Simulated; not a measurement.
`[SiH3][SiH2][S][GaH2]` + `PS` → `S[PH][GaH2]` + `[SiH3][SiH2]S` at 400 K and 1 bar (ligand exchange at a Ga–S bond).

Computed with an electronic-structure code on PBE0-D4/def2-TZVP structures; ΔE is electronic, products minus reactants. CBS: MP2 limit from def2 TZ/QZ plus the TZ coupled-cluster correction, frozen cores. This one scheme is used for every species. For Ga outer-core shells are correlated without core-valence functions, which leaves a few kJ/mol of doubt a bond. Scalar relativity is left out up to krypton. One conformer a species, not always the lowest. Close contacts that the SMILES don't draw, and that count in the energies: Ga···S 2.53 Å in `S[PH][GaH2]`.

```
                species  CCSD(T)/CBS energy (Eh)  H − E (kJ/mol)  S (J/(mol·K))
`[SiH3][SiH2][S][GaH2]`              -2904.12092           192.6          442.1
                   `PS`               -740.51379            89.7          283.7
          `S[PH][GaH2]`              -2665.06354           115.4          348.5
        `[SiH3][SiH2]S`               -979.55409           165.6          371.1
```

H − E and S are ideal-gas, rigid-rotor, harmonic terms from PBE0-D4/def2-TZVP, for one conformer and one mirror image of each species. 1 Eh = 2625.50 kJ/mol, R = 8.31446 J/(mol·K).

Task: By hand: ΔE, ΔH, ΔS and ΔG.

Result: ΔE = (-2665.06354) + (-979.55409) − (-2904.12092) − (-740.51379) = 0.01708 Eh = 44.8 kJ/mol. Δ(H − E) = 115.4 + 165.6 − 192.6 − 89.7 = -1.3, so ΔH = 43.5 kJ/mol. ΔS = 348.5 + 371.1 − 442.1 − 283.7 = -6.2 J/(mol·K). ΔG = 43.5 − 400 × (-6.2)/1000 = 46.0 kJ/mol.

Task: By hand: the equilibrium constant, and the temperature at which ΔG would vanish if ΔH and ΔS stayed fixed.

Result: log₁₀ K = −ΔG/(RT ln 10) = -6.0. ΔH and −TΔS have one sign here, so there is no such temperature.

The number of gas molecules stays the same, so ΔS is small and ΔH decides. A doubt of 5 kJ/mol in ΔE shifts log₁₀ K by 0.7 here. Other conformers and mirror images would add mixing entropy, several J/(mol·K) or more a flexible species. Modes under 60 cm⁻¹, often nearly free rotors, make the harmonic entropy too high. These are equilibria of isolated gas molecules and say nothing of rates. Largest T1 diagnostic: 0.014 (customary marks: 0.02 for closed shells, 0.045 for open ones).

ΔS is within the doubt of such terms, so its sign, and with it that verdict, could turn.

Wall times of runs on species here (5 to 11 atoms): PBE0-D4/def2-TZVP relaxation (4 runs), 6 to 33 s each; PBE0-D4/def2-TZVP vibrational analysis (4 runs), 20 s to 1.8 min each. They ran on 2 to 4 threads of AMD EPYC 9R45 or Arm Neoverse V1. The hosts were shared with other jobs. The program was a development build.
